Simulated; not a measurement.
Q: These are the eigenvalues of the occupied orbitals of an atom or ion with whole-number occupations (eV). Calculated with a radial shooting solver on a logarithmic mesh with Libxc functionals: scalar-relativistic Kohn-Sham, r2SCAN, spin-polarised, spherical densities, finite nucleus; meta-GGA in the generalised Kohn-Sham scheme; Fermi nuclear charge, rms radius of each element as measured or else 0.836 A^(1/3) + 0.57 fm.

orbital  eigenvalue
1s up     -125841.7
1s down   -125841.6
2s up     -24105.97
2s down   -24105.91
2p up     -19859.03
2p down   -19858.97
3s up     -6390.773
3s down   -6390.695
3p up     -5216.800
3p down   -5216.721
3d up     -4243.235
3d down   -4243.154
4s up     -1888.234
4s down   -1888.046
4p up     -1503.371
4p down   -1503.167
4d up     -1130.900
4d down   -1130.674
4f up     -743.8048
4f down   -743.5916
5s up     -648.4700
5s down   -648.1188
5p up     -524.7859
5p down   -524.3949
5d up     -395.3068
5d down   -394.5562
6s up     -299.5391

Which element is it, and in what charge state? The configuration may be excited. Open shells, if any, are filled with parallel spins first.

A: Z = 95, americium, charge +16: Am16+ in [Xe] 4f14 5d10 6s1. The list shows which subshells hold electrons but not how many an open one holds; the 1s level, -4624.6 hartree, gives Z - s = 96.2 by -(Z - s)^2/2, which with screening and relativity narrows Z to a few neighbours, and the depths of the outer levels then fix element, charge and occupations together.

Timing: the calculation behind this needed 0.26 s on one thread (processor not recorded).
